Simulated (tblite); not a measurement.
Method: GFN2-xTB as coded in tblite; computed harmonic values from a numerical Hessian at the method's own geometry, unscaled. The method is semi-empirical: single wavenumbers can be off by several per cent or more. Modes of hydrogen on phosphorus and silicon can be 10 to 20 % off. One conformer each. Open shells enter through the occupations alone, without spin polarisation, and single modes of such species can be off by tens of per cent. Thermal functions are those of the rigid rotor and harmonic oscillator, without mixing of conformers.

Question: Order these by their ideal-gas entropy at 200 K and 1 bar, highest first (cal/(mol K)).
A. `S=C1CC[SiH2]C1`
B. `P[SiH2][Si@@H](C(F)F)[C@H](C)C#C`
C. `C/C(C[SiH3])=C(/[SiH3])CF`
D. `[CH2]/C=C\OC(F)F` [radical]

Answer: B (111.0), C (95.2), D (79.8), A (74.3).

| SMILES | atoms | mass (u) | symmetry number | modes under 300 cm⁻¹ | ZPE (kcal/mol) | S translation (cal/(mol K)) | S rotation | S vibration | S spin | S | Cp |
| --- | --- | --- | --- | --- | --- | --- | --- | --- | --- | --- | --- |
| C#C[C@@H](C)[Si@@H]([SiH2]P)C(F)F | 21 | 196.01 | 1 | 13 | 86.1 | 39.8 | 30.4 | 40.8 | 0.0 | 111.0 | 43.7 |
| C/C(C[SiH3])=C(/[SiH3])CF | 21 | 148.05 | 1 | 10 | 96.9 | 38.9 | 28.9 | 27.3 | 0.0 | 95.2 | 35.0 |
| [CH2]/C=C\OC(F)F | 12 | 107.03 | 1 | 4 | 51.0 | 38.0 | 26.6 | 13.9 | 1.4 | 79.8 | 21.1 |
| S=C1CC[SiH2]C1 | 14 | 116.01 | 1 | 2 | 65.9 | 38.2 | 26.7 | 9.4 | 0.0 | 74.3 | 20.1 |

Entropies and Cp are for 200 K and 1 bar.

Timing: 4 timed runs behind this (GFN2-xTB harmonic vibrations; inputs of 12 to 21 atoms) needed 0.25 to 2.3 s of wall time each, on one thread of various Arm Neoverse processors. The hosts were shared with other jobs, which can slow a run.
